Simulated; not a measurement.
CCl$_{3}$ (SMILES Cl[C-](Cl)Cl), charge -1, singlet, at a GFN2-xTB geometry (a gas-phase anion, which may not be bound at this level). Base run: the program with B3LYP/pcseg-1.

Here is a job for the program.
Input:
```yaml
crystal:
  periodic: [false, false, false]
  atoms:
    - {symbol: C, position_ang: [-0.01109338, -0.01005188, 0.65819826]}
    - {symbol: Cl, position_ang: [0.00076126, 1.66832402, -0.05198398]}
    - {symbol: Cl, position_ang: [1.44532711, -0.83228868, -0.06582593]}
    - {symbol: Cl, position_ang: [-1.44217306, -0.83248762, -0.11449536]}
basis:
  gaussian:
    orbitals: pcseg-1.json
hamiltonian:
  xc: b3lyp
total_charge: -1
```
The basis file holds pcseg-1 in the JSON format of the Basis Set Exchange.

Variants of this job, named by their change:

| change | ΔE vs base (mEh) |
|---|---|
| base | 0.000 |
| occupation = up:A':18 A'':11 down:A':18 A'':11 | 0.000 |
| occupation = up:A':17 A'':12 down:A':17 A'':12 | 387.5 |
| occupation = up:A':19 A'':10 down:A':19 A'':10 | 516.3 |
| symmetry_tolerance_ang = 0.01 | 0.000 |

A gas-phase anion may not be bound at this level; its values then depend on the basis.
